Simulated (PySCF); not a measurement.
Several orderings of computed values.

Species are written as SMILES; each is one conformer at its optimised geometry, gas phase, non-relativistic unless stated; the electronic structure was computed with PySCF and density fitting.

The conformers computed, where there is a choice (atom-mapped SMILES and torsion angles):
- `[CH2:1]=[C:2]([CH3:3])[CH2:4][O:5][BH:6][NH2:7]`: C1–C2–C4–O5 -131°, C2–C4–O5–B6 -173°, C4–O5–B6–N7 0°, H–N7–B6–O5 180°, H–N7–B6–O5 -2°
- `[CH3:1][B:2]([CH3:3])[NH:4][C:5]([CH3:6])=[O:7]`: C1–B2–N4–C5 180°, B2–N4–C5–C6 180°
- `[CH3:1][c:2]1[cH:3][cH:4][c:5]([OH:6])[cH:7][cH:8]1`: H–O6–C5–C4 0°

The conformers of `C1=C[C@@H](C2CCC2)NC1` aren't listed.

(1) Rank by static isotropic polarisability, highest first (B3LYP/def2-SVPD at PBE0-D3(BJ)/def2-SVP geometries).
A. `[GeH3][O][SiH3]`
B. `CB(C)NC(C)=O`
C. `Cc1ccc(O)cc1`
D. `C1=C[C@@H](C2CCC2)NC1`
E. `[SH][K]`
F. `C=C(C)COBN`

(2) Give the two extremes of that set as polarisability volumes in Å³.

(3) Rank by HOMO energy, lowest first (B3LYP/def2-SVPD at PBE0-D3(BJ)/def2-SVP geometries).
A. `CB(C)NC(C)=O`
B. `C=C(C)COBN`
C. `[SH][K]`
D. `[SiH3][O][GeH3]`

(4) Give the two extremes of that set in hartree.

(5) Rank by electronic spatial extent ⟨r²⟩ about the centre of nuclear charge, highest first (B3LYP/def2-SVPD at PBE0-D3(BJ)/def2-SVP geometries).
A. `CB(C)NC(C)=O`
B. `[K][SH]`
C. `CC1=CC=C(O)C=C1`
D. `C=C(C)COBN`
E. `[SiH3][O][GeH3]`

(6) Rank by lowest triplet excitation (Tamm–Dancoff), highest first (TDA B3LYP/def2-SVPD at PBE0-D3(BJ)/def2-SVP geometries).
A. `[SiH3][O][GeH3]`
B. `C1CCC1[C@@H]1C=CCN1`
C. `[SH][K]`
D. `CB(C)NC(C)=O`

(7) Rank by lowest singlet excitation, highest first (TDDFT B3LYP/def2-SVPD at PBE0-D3(BJ)/def2-SVP geometries).
A. `C1=C[C@@H](C2CCC2)NC1`
B. `[SiH3][O][GeH3]`
C. `[SH][K]`
D. `CB(C)NC(C)=O`

(8) Rank by vertical ionisation energy, highest first (ΔSCF B3LYP/def2-SVPD at PBE0-D3(BJ)/def2-SVP geometries).
A. `[SH][K]`
B. `[SiH3][O][GeH3]`
C. `Cc1ccc(O)cc1`
D. `CB(C)NC(C)=O`

(9) Give the two extremes of that set in kJ/mol.

Answers

(1) D (97.7 au), C (87.3 au), F (78.6 au), B (76.3 au), A (62.5 au), E (60.1 au).

(2) `[SH][K]`: 8.91 Å³; `C1=C[C@@H](C2CCC2)NC1`: 14.47 Å³.

(3) D (-8.18 eV), A (-7.28 eV), B (-7.07 eV), C (-4.59 eV).

(4) `[SiH3][O][GeH3]`: -0.301 Eh; `[SH][K]`: -0.169 Eh.

(5) D (1032 bohr²), C (1009 bohr²), A (979 bohr²), E (609 bohr²), B (323 bohr²).

(6) A (6.17 eV), D (4.47 eV), B (4.27 eV), C (2.15 eV).

(7) B (6.48 eV), A (5.19 eV), D (4.91 eV), C (2.21 eV).

(8) B (10.37 eV), D (9.55 eV), C (8.14 eV), A (7.13 eV).

(9) `[SH][K]`: 688 kJ/mol; `[SiH3][O][GeH3]`: 1001 kJ/mol.

Run times: 6 timed runs behind this (TDDFT B3LYP/def2-SVPD; inputs of 3 to 22 atoms) took 4.1 s to 9.6 min of wall time each (median 1.7 min), on one thread of Arm Neoverse N1 or Arm Neoverse V1 (where recorded). Some hosts were shared with other jobs.
